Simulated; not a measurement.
Calculated with an electronic-structure code (gas phase, PBE0-D4/def2-TZVP geometries, no zero-point term in ΔE). CCSD(T)/CBS is the MP2 limit (def2-TZVPP, def2-QZVPP) plus CCSD(T) − MP2 in def2-TZVPP, frozen cores. DFT in def2-TZVPP. For Ge outer-core shells are correlated without core-valence functions, which leaves a few kJ/mol of doubt a bond. Scalar relativity is left out up to krypton.

Consider the formal exchange of groups at the Si–Ge bond: `[SiH3][GeH2][SiH3]` + `C[SiH](Cl)Cl` → `C[Si]([SiH3])(Cl)Cl` + `[SiH3][GeH3]`.

| level | ΔE (kcal/mol) | difference from CCSD(T)/CBS |
| --- | --- | --- |
| LDA (SPW92) | 4.0 | -1.7 |
| PBE-D4 | 4.0 | -1.7 |
| PBE0-D4 | 4.6 | -1.1 |
| r2SCAN0-D4 | 5.4 | -0.3 |
| BHLYP-D4 | 5.2 | -0.5 |
| ωB97M-V | 5.6 | -0.1 |
| B2PLYP | 5.8 | 0.1 |
| PBE | 4.6 | -1.1 |
| CAM-B3LYP | 5.5 | -0.2 |
| HF/def2-TZVPP | 6.3 | 0.6 |
| MP2/def2-TZVPP | 6.2 | 0.5 |
| SCS-MP2/def2-TZVPP | 6.1 | 0.4 |
| CCSD/def2-TZVPP | 5.9 | 0.2 |
| HF/def2-QZVPP | 6.2 | 0.5 |
| MP2/def2-QZVPP | 6.3 | 0.6 |
| CCSD/CBS(def2) | 6.0 | 0.3 |
| CCSD(T)/CBS | 5.7 | 0 |

What do rigid-rotor, harmonic-oscillator terms from PBE0-D4/def2-TZVP frequencies (298.15 K, 1 bar) make of the CCSD(T)/CBS value? (An estimate is asked.)

The calculation gave: ΔZPE = -0.6 kcal/mol, ΔH = +5.3 kcal/mol, ΔS = -6 J/(mol·K), ΔG = +5.8 kcal/mol.

Largest T1 diagnostic among the species: 0.012.

Leaving LDA and LC-ωPBE aside and taking each functional with its dispersion term where it has one, the values, not all of them listed here, spread over 2.2 kcal/mol, from B97M-V to B2PLYP. The D4 term adds −1.0 kcal/mol with B3LYP and −0.6 kcal/mol with PBE0; it sums over pairs of atoms, weighted by their polarisabilities, and B3LYP, whose exchange is more repulsive, gets the larger term.

B3LYP here is the variant with VWN-RPA as its local correlation; programs differ in this.

CCSD(T)/CBS has its own doubt, a few kJ/mol and more with outer-core shells, so smaller differences from it don't rank the levels.

Wall times of runs on species here (8 to 11 atoms): PBE-D4/def2-TZVPP single point (4 runs), 0.8 to 3.2 s each; BHLYP-D4/def2-TZVPP single point (4 runs), 0.95 to 4.8 s each; B97M-V/def2-TZVPP single point (4 runs), 2.5 to 10 s each; wB97M-V/def2-TZVPP single point (4 runs), 3.4 to 16 s each; MP2/def2-QZVPP single point (4 runs), 5.5 to 28 s each; PBE0-D4/def2-TZVP vibrational analysis (4 runs), 26 s to 3.2 min each. They ran on 2 to 4 threads (processor not recorded). The program was a development build.
